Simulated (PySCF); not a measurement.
Structure from 2D NMR

Compound of formula C₅H₆Cl₃NSi. Correlations simulated from computed shifts and the bond graph:

HSQC (one-bond C–H):
```tsv
δH	δC
3.87	26.5
```

HMBC (two and three bonds, from the bond graph):
```tsv
δH	δC
4.34	110.2, 89.5
3.87	171.4, 122.9, 110.2, 89.5
```

Carbons without hydrogens: δ 171.4, 122.9, 110.2, 89.5.

Theoretical values (PySCF): NMR shieldings at PBE0/pcSseg-1/GIAO, GFN2-xTB geometry. Rapidly exchanging positions averaged, a single conformation, non-relativistic Hamiltonian, in vacuum.

Referencing at the same level of theory: TMS for ¹H (σref 31.72), ¹³C (σref 186.93).

Exchangeable hydrogens are left out of these lists.

Work out the connectivity.

## Answers

`[H]/N=C(\CC#C[SiH3])C(Cl)(Cl)Cl`.

Numbering as in the mapped SMILES `[H]/[N:1]=[C:2](\[CH2:3][C:4]#[C:5][SiH3:6])[C:7]([Cl:8])([Cl:9])[Cl:10]`; H(Xn) means a hydrogen on atom n.

1. δC 171.4 is C2, a C=N carbon.
2. δC 122.9 is C7, a fully substituted sp3 carbon bonded to 3 Cl.
3. δC 110.2 is C4, an alkyne carbon.
4. δC 89.5 is C5, an alkyne carbon.
5. δC 26.5 is C3, a propargylic sp3 CH2 (δH 3.87).
6. HMBC from δH 4.34 reaches the proton-free carbons C4, C5.
7. HMBC from δH 3.87 reaches the proton-free carbons C2, C7, C4, C5.

This is the structure that produced the data.

The OH or NH signal is concentration- and solvent-dependent in practice; the value given is the gas-phase one. Carbons that carry Cl, above all several Cl atoms, come out too deshielded, partly because spin–orbit coupling is missing. Shifts are as computed. Against solution values, carbons near 30 ppm lie about +3 ppm off and those near 130 ppm about +5 ppm; carbons on Cl a further +6 ppm. Of 1211 compounds with measured shifts, 218 miss one by over three times the rms of a fit or turn the order of signals round; such compounds aren't used in these exercises.

Time and hardware: the PBE0/pcSseg-1 NMR shielding run behind this (16 atoms in its input) took 59 s (wall time) on one thread of Arm Neoverse V2, with a peak memory of 1 GiB. The host was shared with other jobs, which can slow a run.
